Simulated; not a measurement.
Input (BHLYP/def2-TZVPD):

Input:
```yaml
crystal:
  periodic: [false, false, false]
  atoms:
    - {symbol: B, position_ang: [-1.25234979, -0.14763825, -0.37817777]}
    - {symbol: H, position_ang: [-1.98649362, -0.58966305, 0.49743172]}
    - {symbol: H, position_ang: [-1.47951437, 1.04092505, -0.60263653]}
    - {symbol: H, position_ang: [-1.38937100, -0.83116167, -1.38568259]}
    - {symbol: O, position_ang: [1.18648074, 0.40034332, 0.32488316]}
    - {symbol: C, position_ang: [0.27088034, -0.34744261, 0.13045182]}
basis:
  gaussian:
    orbitals: def2-TZVPD
hamiltonian:
  xc: {name: BHLYP}
total_charge: -1
magnetization: {spin_polarized: true, initial_magnetization: 1}
output: {forces: true}
```

End of the output:

```
integrals: 0.04 GiB planned
796 factors; their error is unknown
mean field: 0.54 GiB planned
mean field evaluation 1: about -3806.0945 eV, gradient 1.7e1 eV
mean field evaluation 2: about -3806.8046 eV, gradient 1.7e1 eV
mean field evaluation 4: about -3808.0909 eV, gradient 2.2e0 eV
mean field evaluation 8: about -3808.1177 eV, gradient 7.8e-2 eV
mean field evaluation 16: about -3808.1421 eV, gradient 3.1e-4 eV
mean field -3808.14212445 eV, -139.9466418221 hartree, gradient 5.3e-5 eV, S^2 0.755525; 1 other end points of the search recorded, 0 dependent functions left out
the calculation of the forces begins
reference -3808.14229994 eV, -139.9466482713 hartree; 12, 11 occupied and 129, 130 virtual orbitals, 796 factors
Total energy: -3808.14229994 eV, -139.9466482713 hartree
Atom 0 at    -1.252350    -0.147638    -0.378178 Å, force    -0.168067    -0.043864    -0.047667 eV/Å
Atom 1 at    -1.986494    -0.589663     0.497432 Å, force     0.083109     0.052707    -0.078266 eV/Å
Atom 2 at    -1.479514     1.040925    -0.602637 Å, force     0.055362    -0.136131     0.035013 eV/Å
Atom 3 at    -1.389371    -0.831162    -1.385683 Å, force     0.027547     0.075178     0.096954 eV/Å
Atom 4 at     1.186481     0.400343     0.324883 Å, force    -0.962016    -0.841922    -0.197077 eV/Å
Atom 5 at     0.270880    -0.347443     0.130452 Å, force     0.964065     0.894032     0.191044 eV/Å
Dipole moment:     0.456352     0.046277     0.138771 e Å
```
